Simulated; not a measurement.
Tb(SMe)3 (C₃H₉S₃Tb). The state is a septet with charge 0. Geometry r2SCAN-D4/def2-SVP, basis def2-TZVP.

Cartesian coordinates in Å:
```
Tb 0.876 -0.233 -0.597
S 0.661 1.849 -2.048
C -0.201 2.399 -0.524
H -0.333 1.611 0.269
H -1.228 2.719 -0.752
H 0.342 3.227 -0.046
S 2.983 -0.375 0.793
C 2.216 -1.832 1.606
H 1.218 -2.107 1.190
H 2.061 -1.636 2.676
H 2.864 -2.713 1.490
S -1.252 -1.334 0.311
C -2.369 -0.518 -0.903
H -1.826 0.110 -1.634
H -3.090 0.120 -0.371
H -2.923 -1.287 -1.461
```

```json
{"run": "A", "HOMO (eV)": "-5.30", "LUMO (eV)": "-3.58"}
{"run": "B", "HOMO (eV)": "-6.61", "LUMO (eV)": "-2.22"}
{"run": "C", "HOMO (eV)": "-9.28", "LUMO (eV)": "-0.43"}
{"run": "D", "HOMO (eV)": "-5.23", "LUMO (eV)": "-4.45"}
```

In the def2 sets Tb takes a core potential; there is no spin–orbit coupling. LC-ωPBE has ω = 0.4 bohr⁻¹. With an open 4f shell the SCF may have ended on a state above the lowest.

HOMO and LUMO are taken over both spins.

Task: The runs used LC-ωPBE, PBE, PBE0, r2SCAN. Estimate which is which.

Result: A r2SCAN (0 % exact exchange); B PBE0 (25 % exact exchange); C LC-ωPBE (range-separated); D PBE (0 % exact exchange). Exact exchange lowers occupied and raises empty levels; among semilocal functionals meta-GGAs tend to open the gap a little, and such runs are hard to tell apart. The gap grows from 0.78 eV (PBE) to 8.85 eV (LC-ωPBE).

Run times: 4 timed runs behind this (inputs of 16 atoms) took 51 s to 5 min of wall time each, on 4 threads of Intel Xeon 6975P-C. Among them: LC-wPBE/def2-TZVP single point, 80 s; r2SCAN-D4/def2-TZVP single point, 87 s. Launch command: `dft run in.yaml --threads 4 --pin off --events-out ev --progress --plain --max-ram 6963MiB`. Each time covers all that its run computed. The hosts were shared with other jobs. The program was a development build.
